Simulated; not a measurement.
The gradient vanishes at this geometry of [SiI4]+ (point group C2v).

```xyz
5

I      2.1846    -1.2831     0.0822
Si     0.1194    -0.0798     0.2070
I     -1.6193    -0.9251    -1.4123
I     -0.7549     0.3275     2.3975
I      0.0702     1.9604    -1.2745
```
Charge +1, spin multiplicity 2.

Question: A frequency calculation with PBE/def2-TZVP with def2 ECPs, unrestricted follows. What does it show?

Answer: Minimum. Modes (cm⁻¹): 47, 59, 78, 84, 85, 163, 276, 399, 445. At this point <S²> = 0.75. Spin–orbit coupling is left out, which matters for heavy atoms.
